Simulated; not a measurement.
Input (RPA@PBE/cc-pV(Q+d)Z):
A basis named .json is the Basis Set Exchange file of that set.

Input:
```yaml
crystal:
  periodic: [false, false, false]
  atoms:
    - {symbol: C, position_ang: [-1.40916793, 0.00647897, -0.08550346]}
    - {symbol: C, position_ang: [-0.72694938, -1.29038233, -0.07665507]}
    - {symbol: C, position_ang: [0.57325830, -1.43639741, -0.00128586]}
    - {symbol: C, position_ang: [1.32129525, -0.12588958, 0.07715747]}
    - {symbol: S, position_ang: [0.03029492, 1.19687383, 0.03195150]}
    - {symbol: H, position_ang: [-1.96385016, 0.19460360, -1.00497534]}
    - {symbol: H, position_ang: [-2.07165256, 0.14999280, 0.76831717]}
    - {symbol: H, position_ang: [1.10380043, -2.37958149, 0.00723926]}
    - {symbol: H, position_ang: [1.89444389, -0.04116540, 1.00193854]}
    - {symbol: H, position_ang: [2.00192215, 0.00331125, -0.76602208]}
basis:
  gaussian:
    orbitals: cc-pV_Q+d_Z.json
hamiltonian:
  xc: pbe
magnetization: {spin_polarized: true, initial_magnetization: 1}
correlation: {method: rpa, electrons: outside_noble_gas}
```

End of the output:

```
integrals: 3.21 GiB planned
2559 factors; integrals over basis functions are off by at most 9.8e-4 eV
mean field: 4.83 GiB planned
mean field evaluation 1: about -15028.3133 eV, gradient 6.7e1 eV
mean field evaluation 2: about -15028.3112 eV, gradient 6.7e1 eV
mean field evaluation 4: about -15049.3738 eV, gradient 3.1e1 eV
mean field evaluation 8: about -15054.1344 eV, gradient 1.2e0 eV
mean field evaluation 16: about -15054.1412 eV, gradient 4.7e-3 eV
mean field evaluation 32: about -15052.2993 eV, gradient 5.0e-3 eV
mean field evaluation 64: about -15054.1394 eV, gradient 3.0e-1 eV
mean field -15054.14124955 eV, -553.2294868574 hartree, gradient 6.4e-6 eV, S^2 0.757722; 3 other end points of the search recorded, 0 dependent functions left out
9 core orbitals not correlated
reference -15016.69005196 eV, -551.8531807313 hartree; 14, 13 occupied and 411, 412 virtual orbitals, 2559 factors
Total energy: -15055.42990006 eV, -553.2768438902 hartree
```

It need not be the lowest isomer of its formula.
